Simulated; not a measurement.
`C[S][K]` + `[AlH2][SH]` → `[SH][K]` + `C[S][AlH2]` at 700 K and 1 bar (redistribution).

Calculated with an electronic-structure code (gas phase, PBE0-D4/def2-TZVP geometries, no zero-point term in ΔE). CCSD(T)/CBS adds triple-zeta CCSD(T) − MP2 to the extrapolated MP2 energy (def2 sets, frozen cores). This one scheme is used for every species. For K outer-core shells are correlated without core-valence functions, which leaves a few kJ/mol of doubt a bond. Scalar relativity is left out up to krypton.

```
     species  CCSD(T)/CBS energy (Eh)  H − E (kJ/mol)  S (J/(mol·K))
   `C[S][K]`              -1037.10009           146.7          394.8
`[AlH2][SH]`               -641.61836           102.7          330.6
   `[SH][K]`               -997.85519            51.5          309.5
`C[S][AlH2]`               -680.87163           198.2          398.5
```

H − E and S are ideal-gas, rigid-rotor, harmonic terms from PBE0-D4/def2-TZVP. 1 Eh = 2625.50 kJ/mol, R = 8.31446 J/(mol·K).

Question: By hand: ΔE, ΔH, ΔS and ΔG.

Answer: ΔE = (-997.85519) + (-680.87163) − (-1037.10009) − (-641.61836) = -0.00837 Eh = -22.0 kJ/mol. Δ(H − E) = 51.5 + 198.2 − 146.7 − 102.7 = 0.3, so ΔH = -21.7 kJ/mol. ΔS = 309.5 + 398.5 − 394.8 − 330.6 = -17.4 J/(mol·K). ΔG = -21.7 − 700 × (-17.4)/1000 = -9.5 kJ/mol.

Question: By hand: the equilibrium constant, and the temperature at which ΔG would vanish if ΔH and ΔS stayed fixed.

Answer: log₁₀ K = −ΔG/(RT ln 10) = 0.7. ΔG = 0 at ΔH/ΔS = 1247 K, though so small a ΔS makes that figure unsure.

TΔS isn't small against ΔH here. A doubt of 5 kJ/mol in ΔE shifts log₁₀ K by 0.4 here. Modes under 60 cm⁻¹, often nearly free rotors, make the harmonic entropy too high. These are equilibria of isolated gas molecules and say nothing of rates. Largest T1 diagnostic: 0.011 (customary marks: 0.02 for closed shells, 0.045 for open ones).

Wall times of runs on species here (3 to 8 atoms): PBE0-D4/def2-TZVP relaxation (4 runs), 7.5 to 29 s each; PBE0-D4/def2-TZVP vibrational analysis (4 runs), 9.5 to 95 s each. They ran on 2 threads of AMD EPYC 7R13 (where recorded). Some hosts were shared, and the program was a development build.
